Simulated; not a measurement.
Reactions of F2H2O2Zr (`[OH][Zr]([OH])([F])[F]`).

Calculated with an electronic-structure code (gas phase, PBE0-D4/def2-TZVP geometries, no zero-point term in ΔE). CBS: MP2 limit from def2 TZ/QZ plus the TZ coupled-cluster correction, frozen cores. This one scheme is used for every species. Functionals use def2-TZVPP. B3LYP here is the variant with VWN-RPA as its local correlation; programs differ in this. Elements past krypton have def2 core potentials. For Br, Ge, I, Sn, Zr outer-core shells are correlated without core-valence functions, which leaves a few kJ/mol of doubt a bond. Scalar relativity is left out up to krypton. One conformer a species, not always the lowest.

| reaction | B3LYP-D4 (eV) | ωB97X-V (eV) | ωB97M-V (eV) | CCSD(T)/CBS(def2) (eV) |
| --- | --- | --- | --- | --- |
| `[OH][Zr]([OH])([F])[F]` + `CB(O)CO` → `[CH3][Zr]([OH])([F])[F]` + `OCB(O)O` | 0.28 | 0.32 | 0.28 | 0.27 |
| `[OH][Zr]([OH])([F])[F]` + `N[SiH](O)Br` → `[OH][Zr]([F])([F])[Br]` + `N[SiH](O)O` | -0.41 | -0.38 | -0.40 | -0.42 |
| `[OH][Zr]([OH])([F])[F]` + `F[CH2][AlH][Br]` → `[OH][Zr]([F])([F])[Br]` + `[OH][AlH][CH2]F` | -0.11 | -0.06 | -0.08 | -0.09 |
| `[OH][Zr]([OH])([F])[F]` + `ICCI` → `[OH][Zr]([OH])([F])[I]` + `FCCI` | 0.68 | 0.62 | 0.63 | 0.71 |
| `[OH][Zr]([OH])([F])[F]` + `C[O][Ge][SH]` → `[OH][Zr]([F])([F])[SH]` + `C[O][Ge][OH]` | 0.46 | 0.39 | 0.41 | 0.41 |
| `[OH][Zr]([OH])([F])[F]` + `N[CH]1[SiH2][GeH2]1` → `[NH2][Zr]([OH])([F])[F]` + `O[CH]1[SiH2][GeH2]1` | 0.94 | 0.99 | 0.98 | 1.00 |
| `[OH][Zr]([OH])([F])[F]` + `[SiH3]SCS` → `[OH][Zr]([OH])([F])[SH]` + `FCS[SiH3]` | 1.19 | 1.22 | 1.21 | 1.23 |
| `[OH][Zr]([OH])([F])[F]` + HI → `[OH][Zr]([OH])([F])[I]` + H–F | 0.30 | 0.33 | 0.29 | 0.15 |
| `[OH][Zr]([OH])([F])[F]` + `C[O][Sn]([F])([F])[F]` → `[OH][Zr]([F])([F])[F]` + `C[O][Sn]([OH])([F])[F]` | -0.29 | -0.30 | -0.29 | -0.27 |
| `[OH][Zr]([OH])([F])[F]` + CH₄ → `[CH3][Zr]([OH])([F])[F]` + H₂O | 1.89 | 1.90 | 1.86 | 1.81 |

Largest T1 diagnostic: 0.017, for `[OH][Zr]([F])([F])[SH]`.

Wall times of runs on species here (2 to 12 atoms): PBE0-D4/def2-TZVPP single point (28 runs), 0.15 to 5.5 s each on 2 to 4 threads; B97M-V/def2-TZVPP single point (22 runs), 0.45 to 16 s each on 2 to 4 threads; PBE0-D4/def2-TZVP relaxation (28 runs), 0.76 to 96 s each on 2 to 4 threads, plus one NVIDIA H100 GPU for 3 of the runs; PBE0-D4/def2-TZVP vibrational analysis (22 runs), 0.8 s to 3.5 min each on 2 to 4 threads, plus one NVIDIA H100 GPU for 2 of the runs. They ran on various AMD EPYC, Arm Neoverse and Intel Xeon processors (where recorded). Some hosts and some GPUs were shared with other jobs. The program was a development build.
